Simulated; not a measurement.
## Nudged elastic band run: BClF$_{3}$H$_{4}$N

input.yaml

```yaml
crystal:
  periodic: [false, false, false]
  atoms:
    - { symbol: B, position_ang: [0.007047, -1.091985, 0.105021] }
    - { symbol: Cl, position_ang: [1.873121, -0.618372, 0.115618] }
    - { symbol: F, position_ang: [-0.229418, -2.153455, -0.73192] }
    - { symbol: F, position_ang: [-0.491088, -1.211258, 1.377553] }
    - { symbol: H, position_ang: [-0.378992, 1.090228, -0.072601] }
    - { symbol: "N", position_ang: [-0.722558, 0.231569, -0.560144] }
    - { symbol: H, position_ang: [1.390187, 1.256559, 0.842845] }
    - { symbol: F, position_ang: [0.800197, 2.012807, 0.941266] }
    - { symbol: H, position_ang: [-0.501877, 0.315499, -1.562467] }
    - { symbol: H, position_ang: [-1.746621, 0.168311, -0.45527] }
basis:
  gaussian: { orbitals: def2-SVP }
hamiltonian:
  xc: revpbe
neb:
  order_check: false
  images: 6
  f_tol: 0.05
  max_iterations: 60
  climbing: false
  final_atoms:
    - { symbol: B, position_ang: [-0.55029009, -1.20515521, -0.13861921] }
    - { symbol: Cl, position_ang: [2.64699386, -0.12436184, 1.26788437] }
    - { symbol: F, position_ang: [0.19545087, -1.90969305, -0.99174418] }
    - { symbol: F, position_ang: [-0.80677625, -1.68901702, 1.07763624] }
    - { symbol: H, position_ang: [0.05039193, 1.2924124, -0.09930712] }
    - { symbol: "N", position_ang: [-1.08855354, 0.07838394, -0.53573487] }
    - { symbol: H, position_ang: [1.94344003, 0.90196497, 0.83188818] }
    - { symbol: F, position_ang: [0.68912822, 1.9809006, 0.15092695] }
    - { symbol: H, position_ang: [-1.17185849, 0.25779785, -1.54092069] }
    - { symbol: H, position_ang: [-1.90792855, 0.41667036, -0.02210869] }
  initial_path:
    images:
      - { positions_ang: [[0.007047, -1.091985, 0.105021], [1.873121, -0.618372, 0.115618], [-0.229418, -2.153455, -0.73192], [-0.491088, -1.211258, 1.377553], [-0.378992, 1.090228, -0.072601], [-0.722558, 0.231569, -0.560144], [1.390187, 1.256559, 0.842845], [0.800197, 2.012807, 0.941266], [-0.501877, 0.315499, -1.562467], [-1.746621, 0.168311, -0.45527]] }
      - { positions_ang: [[-0.01449901, -1.11994234, 0.10755776], [1.90308529, -0.59785073, 0.21001602], [-0.16600526, -2.15229702, -0.74894011], [-0.51962963, -1.2855705, 1.3539168], [-0.31962598, 1.15677809, -0.04156454], [-0.7475182, 0.25367383, -0.55761958], [1.41239372, 1.21279487, 0.80936017], [0.76145882, 2.00441018, 0.84446306], [-0.54962122, 0.32021414, -1.55925212], [-1.76004054, 0.20769247, -0.41803646]] }
      - { positions_ang: [[-0.03604503, -1.14789967, 0.11009452], [1.93304958, -0.57732947, 0.30441403], [-0.10259251, -2.15113903, -0.76596023], [-0.54817127, -1.35988301, 1.3302806], [-0.26025996, 1.22332819, -0.01052808], [-0.77247839, 0.27577866, -0.55509515], [1.43460045, 1.16903074, 0.77587535], [0.72272063, 1.99601337, 0.74766012], [-0.59736543, 0.32492928, -1.55603723], [-1.77346007, 0.24707394, -0.38080292]] }
      - { positions_ang: [[-0.05759104, -1.17585701, 0.11263128], [1.96301388, -0.5568082, 0.39881205], [-0.03917977, -2.14998105, -0.78298034], [-0.5767129, -1.43419551, 1.3066444], [-0.20089394, 1.28987828, 0.02050837], [-0.79743859, 0.29788349, -0.55257073], [1.45680717, 1.12526661, 0.74239052], [0.68398245, 1.98761655, 0.65085718], [-0.64510965, 0.32964442, -1.55282235], [-1.78687961, 0.28645541, -0.34356938]] }
      - { positions_ang: [[-0.13721062, -1.19202418, 0.07782553], [2.07356714, -0.48623532, 0.56342153], [0.02151578, -2.11515792, -0.82009808], [-0.62181122, -1.5024468, 1.26379915], [-0.13955338, 1.31876177, 0.01669321], [-0.84972367, 0.27599991, -0.54908371], [1.53584332, 1.07461032, 0.74082526], [0.66811548, 1.98305849, 0.5379516], [-0.74082129, 0.3214014, -1.5497443], [-1.80992355, 0.32193532, -0.28168919]] }
      - { positions_ang: [[-0.27490378, -1.19640119, 0.00567729], [2.26470938, -0.36561083, 0.79824248], [0.07949415, -2.04666963, -0.87731345], [-0.68346623, -1.56463687, 1.20174485], [-0.07623828, 1.30997865, -0.02197356], [-0.92933362, 0.21012792, -0.5446341], [1.67170889, 1.01706187, 0.77117957], [0.67511973, 1.98233919, 0.40894338], [-0.88450035, 0.30020022, -1.5468031], [-1.84259188, 0.35351367, -0.19516236]] }
      - { positions_ang: [[-0.41259694, -1.2007782, -0.06647096], [2.45585162, -0.24498633, 1.03306343], [0.13747251, -1.97818134, -0.93452881], [-0.74512124, -1.62682695, 1.13969055], [-0.01292318, 1.30119553, -0.06064034], [-1.00894358, 0.14425593, -0.54018448], [1.80757446, 0.95951342, 0.80153388], [0.68212397, 1.98161989, 0.27993516], [-1.02817942, 0.27899903, -1.54386189], [-1.87526021, 0.38509201, -0.10863552]] }
      - { positions_ang: [[-0.55029009, -1.20515521, -0.13861921], [2.64699386, -0.12436184, 1.26788437], [0.19545087, -1.90969305, -0.99174418], [-0.80677625, -1.68901702, 1.07763624], [0.05039193, 1.2924124, -0.09930712], [-1.08855354, 0.07838394, -0.53573487], [1.94344003, 0.90196497, 0.83188818], [0.68912822, 1.9809006, 0.15092695], [-1.17185849, 0.25779785, -1.54092069], [-1.90792855, 0.41667036, -0.02210869]] }
```

Command:

```bash
$ dft run input.yaml --threads 2 --pin off --max-ram 3072MiB --backend cpu --events-out ev --progress --plain --runs-dir out
```

Output, in part (warnings, iteration lines, the closing report on the highest movable image, with atoms numbered from 0):

```
NEB end point (image 0): max|allowed force component| = 2.651e-3 eV/Å (the criterion of neb.relax_end_points is 1.000e-2)
NEB end point (image 7): max|allowed force component| = 2.238e-2 eV/Å (the criterion of neb.relax_end_points is 1.000e-2)
NEB iter   1: max|band force component| = 3.709e0 eV/Å  barrier→ = 1.4876 eV  barrier← = 0.8116 eV  Δτ_max = 0.2000 Å  (226 SCF iters)
NEB iter   2: max|band force component| = 2.184e0 eV/Å  barrier→ = 1.0888 eV  barrier← = 0.4128 eV  Δτ_max = 0.2000 Å  (195 SCF iters)
NEB iter   3: max|band force component| = 5.006e0 eV/Å  barrier→ = 1.2763 eV  barrier← = 0.6004 eV  Δτ_max = 0.1010 Å  (198 SCF iters)
NEB iter   4: max|band force component| = 7.496e-1 eV/Å  barrier→ = 0.9445 eV  barrier← = 0.2686 eV  Δτ_max = 0.1099 Å  (175 SCF iters)
NEB iter   5: max|band force component| = 6.763e-1 eV/Å  barrier→ = 0.9334 eV  barrier← = 0.2574 eV  Δτ_max = 0.2000 Å  (176 SCF iters)
NEB iter   6: max|band force component| = 3.970e-1 eV/Å  barrier→ = 0.8525 eV  barrier← = 0.1766 eV  Δτ_max = 0.1443 Å  (174 SCF iters)
NEB iter   7: max|band force component| = 2.475e-1 eV/Å  barrier→ = 0.7964 eV  barrier← = 0.1204 eV  Δτ_max = 0.0280 Å  (174 SCF iters)
NEB iter   8: max|band force component| = 1.134e-1 eV/Å  barrier→ = 0.8029 eV  barrier← = 0.1269 eV  Δτ_max = 0.0260 Å  (177 SCF iters)
NEB iter   9: max|band force component| = 8.846e-2 eV/Å  barrier→ = 0.7967 eV  barrier← = 0.1207 eV  Δτ_max = 0.0187 Å  (173 SCF iters)
NEB iter  10: max|band force component| = 1.634e-1 eV/Å  barrier→ = 0.7806 eV  barrier← = 0.1046 eV  Δτ_max = 0.0094 Å  (170 SCF iters)
NEB iter  11: max|band force component| = 1.148e-1 eV/Å  barrier→ = 0.7822 eV  barrier← = 0.1062 eV  Δτ_max = 0.0094 Å  (180 SCF iters)
NEB iter  12: max|band force component| = 2.989e-2 eV/Å  barrier→ = 0.7843 eV  barrier← = 0.1084 eV  Δτ_max = 0.0000 Å  (352 SCF iters)
Total energy: -22891.88856003 eV, -841.2613879018 hartree
Atom 0 at    -0.360518    -1.169882    -0.043753 Å, force    -0.137617    -0.042390    -0.053968 eV/Å
Atom 1 at     2.121624    -0.325218     0.918358 Å, force     0.142367     0.065851     0.059837 eV/Å
Atom 2 at     0.218114    -1.977554    -0.937046 Å, force     0.017456    -0.006639     0.002806 eV/Å
Atom 3 at    -0.740140    -1.642837     1.146835 Å, force    -0.000409    -0.009911     0.001652 eV/Å
Atom 4 at     0.025833     1.338085    -0.048773 Å, force     0.066654     0.099379     0.032060 eV/Å
Atom 5 at    -0.860187     0.148099    -0.475021 Å, force    -0.053701    -0.061410    -0.023386 eV/Å
Atom 6 at     1.616479     0.909958     0.703541 Å, force     0.112814    -0.099572     0.048246 eV/Å
Atom 7 at     0.656956     2.060861     0.267270 Å, force    -0.080341     0.050660    -0.037725 eV/Å
Atom 8 at    -0.925821     0.252238    -1.493807 Å, force    -0.034924    -0.005193    -0.022021 eV/Å
Atom 9 at    -1.752342     0.406154    -0.037703 Å, force    -0.032300     0.009226    -0.007501 eV/Å
Dipole moment:    -0.742204     0.184357    -0.411983 e Å
```

It converged. No image climbed, so the highest image needn't sit at the top of the path. The orbitals stay closed-shell, which can raise the energy where a bond breaks towards radicals; this wasn't checked here.

Final band (atoms are numbered from 1 in the order of the input):

| image | path coordinate (Å) | energy (kcal/mol) | B1–Cl2 (Å) | H5–N6 (Å) | H7–F8 (Å) |
| --- | --- | --- | --- | --- | --- |
| 0 | 0.00 | 0.0 | 1.93 | 1.05 | 0.96 |
| 1 | 0.46 | 0.3 | 1.93 | 1.05 | 0.97 |
| 2 | 0.93 | 0.9 | 1.93 | 1.05 | 0.97 |
| 3 | 1.39 | 2.5 | 1.98 | 1.06 | 0.99 |
| 4 | 1.86 | 17.5 | 2.38 | 1.22 | 1.20 |
| 5 | 2.32 | 18.1 | 2.79 | 1.54 | 1.56 |
| 6 | 2.79 | 16.0 | 3.27 | 1.68 | 1.73 |
| 7 | 3.25 | 15.6 | 3.66 | 1.72 | 1.79 |

The run took 110 s on 2 threads of Intel(R) Xeon(R) Platinum 8375C CPU @ 2.90GHz (Ice Lake), on a shared host, peak memory 0.17 GiB.
